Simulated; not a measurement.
The numbers below are computed, except where a source is named.
Task: These are the eigenvalues of the occupied orbitals of an atom or ion with whole-number occupations (eV). Level of theory: Dirac Kohn-Sham, relativistic LDA (MacDonald-Vosko exchange, VWN5 correlation), spin-unpolarised, spherical densities, finite nucleus; Fermi nuclear charge, rms radius of each element as measured or else 0.836 A^(1/3) + 0.57 fm (a radial shooting solver on a logarithmic mesh with Libxc functionals).

orbital  eigenvalue
1s1/2     -128766.4
2s1/2     -25614.91
2p1/2     -24825.50
2p3/2     -20159.81
3s1/2     -7584.433
3p1/2     -7218.870
3p3/2     -6123.700
3d3/2     -5544.780
3d5/2     -5325.866
4s1/2     -2930.169
4p1/2     -2761.616
4p3/2     -2451.805
4d3/2     -2183.908
4d5/2     -2125.286
4f5/2     -1777.273
4f7/2     -1760.357

Which element is it, and in what charge state? The configuration may be excited. Open shells, if any, fill j = l - 1/2 first.

Result: Z = 96, curium, charge +39: Cm39+ in [Kr] 4d10 4f11. The list shows which subshells hold electrons but not how many an open one holds; the 1s level, -4732.1 hartree, gives Z - s = 97.3 by -(Z - s)^2/2, which with screening and relativity narrows Z to a few neighbours, and the depths of the outer levels then fix element, charge and occupations together.

Run time: the run behind this took 0.12 s on one thread (processor not recorded).
